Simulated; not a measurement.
## A barrier at the coupled-cluster level

Start structure (CH9AlAsN, closed shell), relaxed at PBE0-D4/def2-TZVP:

Al1  (-0.511, 0.284, 1.334)
N2  (0.513, -1.028, 0.678)
C3  (0.138, -2.047, -0.274)
H4  (-2.078, 0.160, 1.078)
H5  (0.118, 1.169, 2.498)
H6  (-0.316, 1.539, -2.079)
As7  (-0.075, 2.085, -0.692)
H8  (1.477, -1.109, 0.963)
H9  (-0.925, -1.955, -0.514)
H10  (0.288, -3.063, 0.114)
H11  (0.688, -1.977, -1.223)
H12  (1.359, 2.494, -0.932)
H13  (-0.678, 3.450, -0.950)
(Å)

The step: CH₆AlN ([CH3][NH][AlH2]) + AsH₃ → AlAsH₄ ([AlH2][AsH2]) + CH₅N ([CH3][NH2]) (still joined by a long Al–N bond); bonds formed: N2–H6; dative contacts that become bonds: Al1–As7; bonds broken: H6–As7; bonds weakened to dative contacts: Al1–N2. Basis: def2-TZVPP and def2-QZVPP; cores frozen in the correlated methods. Filled d shells of the heavier atoms are correlated. The def2 sets are not built for correlating such inner shells, so the correlated values are less sure here. Extrapolation: Hartree–Fock as exp(−7.88 √X), correlation as X^−2.97. Energies below are by CCSD(T) at an estimated basis limit (MP2 extrapolated from triple and quadruple zeta, plus CCSD(T) − MP2 in triple zeta).

**Question.** What are the electronic barrier and the energy of the step, from the start structure to the end structure? (To be estimated.)

**Answer.** By the calculation: Barrier 89.5 kJ/mol; step energy -77.0 kJ/mol (downhill); reverse barrier, their difference, 166.5 kJ/mol. Barrier and step energy count from the start structure, the reverse barrier from the end structure.

The saddle point: One imaginary mode of 1056i cm⁻¹.
| pair | start (Å) | saddle (Å) | end (Å) |
| --- | --- | --- | --- |
| Al1–As7 | 2.75 | 2.61 | 2.47 |
| N2–H6 | 3.86 | 1.57 | 1.02 |
| Al1–N2 | 1.79 | 1.89 | 2.05 |
| H6–As7 | 1.51 | 1.68 | 3.47 |

Zero-point energy (harmonic, PBE0-D4): ZPE is 240.5 kJ/mol at the start and 235.2 kJ/mol at the saddle, so the barrier goes from 89.5 to 84.2 kJ/mol.

T1 diagnostic: at most 0.012.

Labels in which every atom is bracketed show which atoms are joined, not bond orders.

For scale, one of the runs: CCSD(T)/def2-TZVPP, 278 basis functions, launched by `dft run in.yaml --threads 8 --pin off --events-out ev --progress --plain --max-ram 19148MiB`. Time: 2.3 min of wall clock on 8 CPU threads of a Oxide Virtual Turin-like; the host was shared. Peak host memory: 7.7 GiB.
